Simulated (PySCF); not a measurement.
PySCF input file for Al(H)2(Cl)(NH3) (AlClH₅N), SMILES N.[AlH2][Cl] (of its parts, which are bonded in the computed structure), neutral, multiplicity 1, C-PCM-PBE0/def2-SVP. Geometry: ωB97X-D3(BJ)/def2-TZVP.

```python
import numpy as np
from pyscf import gto, scf, dft
from pyscf.solvent import pcm

mol = gto.M(
    atom='''
    Al    0.83372963    0.39993722    0.00000000
    H     1.53010764    0.75668224    1.38181549
    H     1.53010764    0.75668224   -1.38181550
    Cl   -0.31647573   -1.41582509   -0.00000000
    N    -0.76337061    1.67308988    0.00000000
    H    -1.33737600    1.49523101   -0.81982042
    H    -0.50026671    2.65438699   -0.00000001
    H    -1.33737600    1.49523101    0.81982042
    ''',
    basis='def2-SVP',
    charge=0,
    spin=0,
    max_memory=1600,
    verbose=3,
)
mf = dft.RKS(mol, xc='pbe0').density_fit(auxbasis='def2-universal-jkfit')
mf.grids.level = 3
mf.conv_tol = 1e-9
mf.max_cycle = 100
mf.kernel()
res = {}
for name, eps in {'water': 78.355, 'dimethylsulfoxide': 46.826, 'ethylethanoate': 5.9867}.items():
    s = mf.PCM()
    s.with_solvent.method, s.with_solvent.eps, s.with_solvent.lebedev_order = 'C-PCM', eps, 29
    s.kernel(mf.make_rdm1())
    res[name] = (s.e_tot, eps, s.dip_moment(), s.mo_energy, s.converged)
    print(f'{name}: electrostatic solvation free energy {(s.e_tot - mf.e_tot) * 627.509474:.3f} kcal/mol')
```

It prints:

```
converged SCF energy = -759.886782584309

WARN: PCM is an experimental feature. It is still in testing.
Features and APIs may be changed in the future.

converged SCF energy = -759.91115730305
Dipole moment(X, Y, Z, Debye): -4.24516,  5.93444,  0.00000
water: electrostatic solvation free energy -15.295 kcal/mol

WARN: PCM is an experimental feature. It is still in testing.
Features and APIs may be changed in the future.

converged SCF energy = -759.910914757004
Dipole moment(X, Y, Z, Debye): -4.23768,  5.92514,  0.00000
dimethylsulfoxide: electrostatic solvation free energy -15.143 kcal/mol

WARN: PCM is an experimental feature. It is still in testing.
Features and APIs may be changed in the future.

converged SCF energy = -759.90689529264
Dipole moment(X, Y, Z, Debye): -4.11524,  5.77155,  0.00000
ethylethanoate: electrostatic solvation free energy -12.621 kcal/mol
```

The run converged.
